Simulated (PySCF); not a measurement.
C4H16Al2N2, neutral, multiplicity 1. Atoms are numbered in the order given.

```xyz
24

Al    -1.3938     0.0000     0.0036
Al     1.3938     0.0000     0.0036
N      0.0000    -1.3935    -0.0002
C      0.0000    -2.2292    -1.2130
C      0.0000    -2.2371     1.2072
H     -0.8946    -2.8756    -1.2490
H      0.8946    -2.8756    -1.2490
H      0.0000    -1.5970    -2.1126
H      0.8946    -2.8838     1.2389
H     -0.8946    -2.8838     1.2389
H      0.0000    -1.6107     2.1108
H     -2.1663     0.0000    -1.3916
H     -2.1580     0.0000     1.4033
N      0.0000     1.3935    -0.0002
C      0.0000     2.2292    -1.2130
C      0.0000     2.2371     1.2072
H      0.8946     2.8756    -1.2490
H     -0.8946     2.8756    -1.2490
H      0.0000     1.5970    -2.1126
H     -0.8946     2.8838     1.2389
H      0.8946     2.8838     1.2389
H      0.0000     1.6107     2.1108
H      2.1663     0.0000    -1.3916
H      2.1580     0.0000     1.4033
```
Charge 0, spin multiplicity 1.

Geometry optimised at ωB97X-D3(BJ)/def2-SVP. The isomer is the one that the SMILES or the coordinates give; other isomers of the formula were not compared.

Computed with PBE0/pcSseg-1 (PySCF).

GIAO shieldings, no solvent; atoms alike by connectivity are averaged. δ = σ(ref) − σ: ¹⁵N against NH3 (σ = 267.4 ppm); ¹³C against TMS (σ = 186.3 ppm); ¹H against TMS (σ = 31.56 ppm), references at their B3LYP-D3(BJ)/def2-TZVP geometries, non-relativistic.

```
atoms                                                   nucleus  count  δ (ppm)
------------------------------------------------------  -------  -----  -------
N3, N14                                                     ¹⁵N      2      [?]
C4, C5, C15, C16                                            ¹³C      4      [?]
H12, H13, H23, H24                                           ¹H      4     4.26
H6, H7, H8, H9, H10, H11, H17, H18, H19, H20, H21, H22       ¹H     12     2.84
```

Complete the blanks. (An estimate is asked for; the answer gives what the named calculation found.)


- C4, C5, C15, C16, δ (ppm): 47.4
- N3, N14, δ (ppm): 25.0
